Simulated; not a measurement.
Task: These are the eigenvalues of the occupied orbitals of an atom or ion with whole-number occupations (eV). Calculated with a radial shooting solver on a logarithmic mesh with Libxc functionals: non-relativistic Kohn-Sham, BP86, spin-unpolarised, spherical densities, point nucleus.

| orbital | eigenvalue |
|---|---|
| 1s | -168450.7 |
| 2s | -30756.50 |
| 2p | -29994.78 |
| 3s | -8459.041 |
| 3p | -8065.546 |
| 3d | -7328.984 |
| 4s | -2481.089 |
| 4p | -2284.049 |
| 4d | -1912.775 |
| 4f | -1388.296 |
| 5s | -658.7478 |
| 5p | -569.7072 |
| 5d | -406.3647 |
| 5f | -192.2792 |
| 6s | -132.5303 |
| 6p | -99.8602 |
| 6d | -45.3259 |
| 7s | -14.9822 |
| 7p | -7.4120 |

Which element is it, and in what charge state? The configuration may be excited.

Result: Z = 118, oganesson, charge 0: Og in [Rn] 5f14 6d10 7s2 7p6. The list shows which subshells hold electrons but not how many an open one holds; the 1s level, -6190.4 hartree, gives Z - s = 111.3 by -(Z - s)^2/2, which with screening narrows Z to a few neighbours, and the depths of the outer levels then fix element, charge and occupations together.

The run behind this took 0.14 s of wall time on one thread (processor not recorded).
